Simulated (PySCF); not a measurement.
The multiplicity was assumed; other spin states weren't computed. def2 core potentials replace the inner electrons of In.

Delta-SCF ions had no search for a lower state. Excitations are Tamm–Dancoff values on a coarser integration grid. The basis has no diffuse functions, so Rydberg states are missing or too high.

Z-matrix (Å, degrees):
```
P
P 1 2.0702
In 1 2.7609 2 67.98
In 1 2.7609 2 67.98 3 180.00
```
Charge 0, multiplicity 1.

Question: Give the HOMO, HOMO–LUMO gap, vertical ionisation energy (Delta-SCF), T1 excitation (TDA) and vertical electron affinity (Delta-SCF) at the level CAM-B3LYP-D3(BJ)/def2-SVP // PBE0-D3(BJ)/def2-SVP (PySCF).

Answer: 
| Property | Value |
|---|---|
| HOMO | -6.37 eV |
| HOMO–LUMO gap | 5.08 eV |
| vertical ionisation energy (Delta-SCF) | 7.00 eV |
| T1 excitation (TDA) | 0.96 eV |
| vertical electron affinity (Delta-SCF) | 0.88 eV |
